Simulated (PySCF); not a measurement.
A run with a changed setting

The sound run of [Eu(Cp)2(H2O)]+ (singlet in the valence; each metal's 4f electrons, 6 of them, lie in its core potential, out of spins and levels) uses PySCF 2.14.0, RKS PBE0, Eu lcecp-1-SVP with ECP52, C def2-SVP, H def2-SVP, O def2-SVP; non-relativistic Hamiltonian with scalar-relativistic core potentials where named; density fitting; no spin-orbit coupling, grid (50, 194), threshold 1e-8 and 55 cycles at the relaxed geometry. This run, with dm0 from free metal ions and neutral atoms, differs:

```python
mol = gto.M(atom='''
Eu    -0.00000    -0.00000    -0.17203
C      2.19847    -1.26385     0.64102
C      2.64598    -0.36530    -0.36336
C      2.47675     0.95418     0.12544
C      1.91892     0.87286     1.42707
C      1.75380    -0.49970     1.74735
H      2.24476    -2.35377     0.59357
H      3.11403    -0.64637    -1.30869
H      2.77222     1.87220    -0.38693
H      1.71438     1.71463     2.09063
H      1.39267    -0.89726     2.69656
C     -2.19847     1.26385     0.64102
C     -2.64598     0.36530    -0.36336
C     -2.47675    -0.95418     0.12544
C     -1.91892    -0.87286     1.42707
C     -1.75380     0.49970     1.74735
H     -2.24476     2.35377     0.59357
H     -3.11403     0.64637    -1.30869
H     -2.77222    -1.87220    -0.38693
H     -1.71438    -1.71463     2.09063
H     -1.39267     0.89726     2.69656
O     -0.00000     0.00000    -2.62537
H      0.77170    -0.04039    -3.20781
H     -0.77170     0.04039    -3.20781''',
    basis={'Eu': 'lcecp-1-SVP', 'C': 'def2-SVP', 'H': 'def2-SVP', 'O': 'def2-SVP'},
    ecp={'Eu': 'lcecp-1-SVP'},
    charge=1, spin=0)
mf = dft.RKS(mol, xc='PBE0')
mf.grids.atom_grid = (15, 26)  # f atoms: unpruned
mf = mf.density_fit()  # fitting sets: Eu AutoAux, C def2-universal-JKFIT, H def2-universal-JKFIT, O def2-universal-JKFIT
mf.conv_tol = 1e-08; mf.max_cycle = 55
mf.kernel(dm0)
mf.nuc_grad_method().kernel()
```

Problem. What was changed, and how did it end?

Solution. The integration grid was changed. It converged in 10 cycles, 1.723 eV from the sound run, largest force component 6.09 eV/Å. These settings are unsound on purpose: the numbers aren't the compound's.
```
init E= -499.317743058747
cycle= 1 E= -497.568593670248  delta_E= 1.75  |g|= 0.949  |ddm|= 6.04
cycle= 2 E= -497.466113446577  delta_E= 0.102  |g|= 1.19  |ddm|= 2.33
cycle= 3 E= -497.778670167913  delta_E= -0.313  |g|= 0.0908  |ddm|= 1.25
cycle= 4 E= -497.780038149979  delta_E= -0.00137  |g|= 0.0429  |ddm|= 0.176
cycle= 5 E= -497.780490227878  delta_E= -0.000452  |g|= 0.0112  |ddm|= 0.0836
...
cycle= 8 E= -497.780525786328  delta_E= -4.5e-08  |g|= 0.000206  |ddm|= 0.00135
cycle= 9 E= -497.780525797401  delta_E= -1.11e-08  |g|= 6.07e-05  |ddm|= 0.000394
cycle= 10 E= -497.780525798401  delta_E= -1e-09  |g|= 8.19e-06  |ddm|= 0.00012
Extra cycle  E= -497.78052579841  delta_E= -8.87e-12  |g|= 8.07e-06  |ddm|= 4.19e-05
converged SCF energy = -497.78052579841
```

Run from Python with OMP_NUM_THREADS=4; the lines above give its settings. Where DIIS fails, smearing, a level shift and second-order steps follow.
It took 18 s on 4 threads of Arm Neoverse V1, with other jobs on the host.

No frequency check is given that shows the relaxed geometry to be a minimum. An lcecp potential fixes the number of 4f electrons, so in runs with it no electron can move into or out of that shell.
